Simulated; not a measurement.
Reactions of H₈S₂Si₃, SMILES `[SiH3]S[SiH2]S[SiH3]`.

Isolated molecules relaxed with PBE0-D4/def2-TZVP; ΔE leaves out vibrations. CCSD(T)/CBS is the MP2 limit (def2-TZVPP, def2-QZVPP) plus CCSD(T) − MP2 in def2-TZVPP, frozen cores. This one scheme is used for every species. DFT in def2-TZVPP. B3LYP here is the variant with VWN-RPA as its local correlation; programs differ in this. For Br, Ga outer-core shells are correlated without core-valence functions, which leaves a few kJ/mol of doubt a bond. Scalar relativity is left out up to krypton. One conformer a species, not always the lowest.

```
                                                                                              reaction  B3LYP-D4 (eV)  ωB97M-V (eV)  PBE-D4 (eV)  ωB97X-V (eV)  CCSD(T)/CBS(def2) (eV)
                  `[SiH3]S[SiH2]S[SiH3]` + `[BH2][AlH][OH]` → `[BH2][AlH][O][SiH3]` + `[SiH3]S[SiH2]S`          -0.41         -0.38        -0.23         -0.40                   -0.38
          `[SiH3]S[SiH2]S[SiH3]` + `[OH][Ga]([OH])[Br]` → `[OH][Ga]([Br])[O][SiH3]` + `[SiH3]S[SiH2]S`          -0.31         -0.28        -0.13         -0.30                   -0.29
                           `[SiH3]S[SiH2]S[SiH3]` + `BO[SiH2]S` → `BO[SiH2]S[SiH3]` + `[SiH3]S[SiH2]S`           0.08          0.08         0.07          0.07                    0.08
                                           `[SiH3]S[SiH2]S[SiH3]` + CH₄ → `C[SiH2]S[SiH3]` + `[SiH3]S`           0.84          0.80         0.85          0.77                    0.82
                                       `[SiH3]S[SiH2]S[SiH3]` + `OBF` → `F[SiH2]S[SiH3]` + `OBS[SiH3]`           0.26          0.26         0.26          0.23                    0.23
`[SiH3]S[SiH2]S[SiH3]` + `[OH][Al]([OH])[O][SiH3]` → `[OH][Al]([O][SiH3])[O][SiH3]` + `[SiH3]S[SiH2]S`          -0.41         -0.38        -0.22         -0.40                   -0.38
                       `[SiH3]S[SiH2]S[SiH3]` + `C#C[SiH2]CN` → `NC[SiH2]S[SiH3]` + `C#C[SiH2]S[SiH3]`           0.11          0.11         0.08          0.10                    0.11
                           `[SiH3]S[SiH2]S[SiH3]` + `BO[SiH2]N` → `N[SiH2]S[SiH3]` + `BO[SiH2]S[SiH3]`           0.17          0.17         0.17          0.15                    0.17
               `[SiH3]S[SiH2]S[SiH3]` + `[NH2][AlH][SiH3]` → `N[SiH2]S[SiH3]` + `[SiH3][AlH][S][SiH3]`          -0.05         -0.09        -0.05         -0.10                   -0.09
                          `[SiH3]S[SiH2]S[SiH3]` + `[AlH2][Br]` → `[SiH3][AlH][Br]` + `[SiH3]S[SiH2]S`           0.63          0.69         0.51          0.62                    0.64
```

Largest T1 diagnostic: 0.014, for `OBS[SiH3]`.

Wall-clock times of runs on species here (4 to 14 atoms): PBE-D4/def2-TZVPP single point (25 runs), 0.3 to 4.9 s each on 2 to 8 threads, plus one NVIDIA H100 GPU for 2 of the runs; wB97X-V/def2-TZVPP single point (25 runs), 0.75 to 16 s each on 2 to 8 threads, plus one NVIDIA H100 GPU for 2 of the runs; MP2/def2-QZVPP single point (20 runs), 3.9 to 35 s each on 2 to 8 threads, plus one NVIDIA H100 GPU for 3 of the runs; PBE0-D4/def2-TZVP vibrational analysis (17 runs), 1.7 s to 8.5 min each on 2 to 8 threads, plus one NVIDIA H100 GPU for one of the runs. They ran on various AMD EPYC, Arm Neoverse and Intel Xeon processors (where recorded). Some hosts and some GPUs were shared with other jobs. The program was a development build.
